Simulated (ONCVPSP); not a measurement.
# Cutoff test, Ce (Z = 58), ONCV

Ce, optimised norm-conserving Vanderbilt (ONCV), made with ONCVPSP 4.0.1 (PBEsol, scalar-relativistic). Core [Kr] 4d10, reference 4f1 5s2 5p6 5d1 6s1 6p1. Waves: 5s+6s: rc 2.50 bohr, ncon 4, nbas 7, qcut 6 1/bohr, 2 projectors; 5p+6p: rc 2.45 bohr, ncon 4, nbas 7, qcut 5.5 1/bohr, 2 projectors; 5d: rc 3.35 bohr, ncon 4, nbas 9, qcut 4.8 1/bohr, 2 projectors, debl 1 Ha; 4f: rc 1.75 bohr, ncon 5, nbas 10, qcut 9.7 1/bohr, local. Local part: the f channel. Core correction: none.

Problem. For each optimised wave give the share of its norm inside rc, the residual kinetic energy above qcut (Ha) and the cutoffs (Ha) for errors of 10, 1, 0.1 and 0.01 mHa per electron.

Solution.

```json
{"wave": "5s", "norm inside rc": "0.960", "residual KE": "7.4e-08", "10 mHa": "7.5", "1 mHa": "10.3", "0.1 mHa": "12.6", "0.01 mHa": "14.3"}
{"wave": "6s", "norm inside rc": "0.081", "residual KE": "4.9e-08", "10 mHa": "5.9", "1 mHa": "9.4", "0.1 mHa": "12.1", "0.01 mHa": "14.2"}
{"wave": "5p", "norm inside rc": "0.877", "residual KE": "9.2e-07", "10 mHa": "3.9", "1 mHa": "8.5", "0.1 mHa": "11.4", "0.01 mHa": "13.3"}
{"wave": "6p", "norm inside rc": "0.034", "residual KE": "6.1e-07", "10 mHa": "2.7", "1 mHa": "4.3", "0.1 mHa": "10.0", "0.01 mHa": "12.6"}
{"wave": "5d", "norm inside rc": "0.719", "residual KE": "1.3e-08", "10 mHa": "4.5", "1 mHa": "6.2", "0.1 mHa": "7.6", "0.01 mHa": "8.8"}
{"wave": "d projector 2", "norm inside rc": "0.216", "residual KE": "4.5e-08", "10 mHa": "5.1", "1 mHa": "6.8", "0.1 mHa": "8.2", "0.01 mHa": "9.4"}
{"wave": "4f", "norm inside rc": "0.870", "residual KE": "1.0e-04", "10 mHa": "37.2", "1 mHa": "42.2", "0.1 mHa": "48.7", "0.01 mHa": "130.4"}
```

The occupied waves need 42 Ha and 49 Ha for 1 and 0.1 mHa. Note: ghosts flagged at negative energy: s at -285.2 eV; GHOST(+) flagged for p at 8.2 eV, s at 65.7 eV, d at 111.4 eV. A true bound ghost makes a file unfit for plane-wave use. 1 of 4 tests not solved or not reliable.

The ONCVPSP run behind this needed 6.2 s on one thread (processor not recorded).
